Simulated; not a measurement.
A nudged elastic band was laid between two geometries of BF₂H₃Si (7 atoms, charge 0, multiplicity 1).

Theory: RKS B3LYP-D4/6-31G.

```json
{"movable images": "7", "climbing image": "yes", "spring": "5.0 eV/Å²", "optimiser": "quadratic models (default)", "start path": "through a guess of the saddle point", "force threshold": "0.05 eV/Å", "iteration limit": "60", "end points": "relaxed"}
```

Image 0:

```xyz
7
Properties=species:S:1:pos:R:3
F -1.456 0.809 -1.474
B -0.412 0.956 -0.610
Si 0.330 -0.607 0.446
F -0.498 -2.061 0.096
H 0.053 2.049 -0.496
H 1.785 -0.807 0.117
H 0.198 -0.339 1.921
```

Image 8:

```xyz
7
Properties=species:S:1:pos:R:3
F 0.044 2.130 -0.503
B -0.495 0.881 -0.663
Si 0.334 -0.601 0.449
F -0.468 -2.075 0.115
H -1.396 0.768 -1.434
H 1.790 -0.782 0.116
H 0.190 -0.322 1.921
```

Q: What changes between the two ends?

A: No bond is made or broken. The dihedral F1–B2–Si3–F4 goes from 1 to 180°.

Q: What energy profile does the band end with?

A: The forces met the threshold. The highest image is number 4 of 0 to 8, 1.3 kcal/mol above the first end and 1.7 kcal/mol above the last; the last end lies 0.4 kcal/mol below the first. A vibrational analysis at the climbing image gives one clearly imaginary mode, 73i cm⁻¹: a first-order saddle point. Limits of this set-up: no polarisation functions.

| image | path coordinate (Å) | energy (kcal/mol) | dihedral F1–B2–Si3–F4 (°) |
| --- | --- | --- | --- |
| 0 | 0.00 | 0.0 | 1 |
| 1 | 0.47 | 0.2 | 22 |
| 2 | 0.94 | 0.7 | 42 |
| 3 | 1.41 | 1.2 | 63 |
| 4 | 1.88 | 1.3 | 83 |
| 5 | 2.44 | 1.0 | 108 |
| 6 | 3.01 | 0.3 | 133 |
| 7 | 3.57 | -0.2 | 157 |
| 8 | 4.14 | -0.4 | 180 |

Q: What is the geometry of the highest image?

A: 
```xyz
7
Properties=species:S:1:pos:R:3:forces:R:3
F -1.691 1.315 -0.500 -0.02 0.00 0.00
B -0.388 0.944 -0.668 0.02 0.01 0.03
Si 0.334 -0.600 0.468 -0.01 0.00 0.00
F -0.084 -2.094 -0.260 0.00 -0.01 0.00
H 0.255 1.574 -1.449 0.00 -0.01 -0.02
H 1.834 -0.555 0.560 0.00 0.00 0.00
H -0.261 -0.584 1.849 0.00 0.00 0.00
```

Q: What are the harmonic wavenumbers there?

A: 73i, 158, 252, 505, 640, 717, 768, 778, 892, 930, 1113, 1269, 2157, 2179, 2672 cm⁻¹.

Run time: 71 s on 1 thread of Intel(R) Xeon(R) 6975P-C (Granite Rapids), with other jobs on the host, peak memory 0.12 GiB.
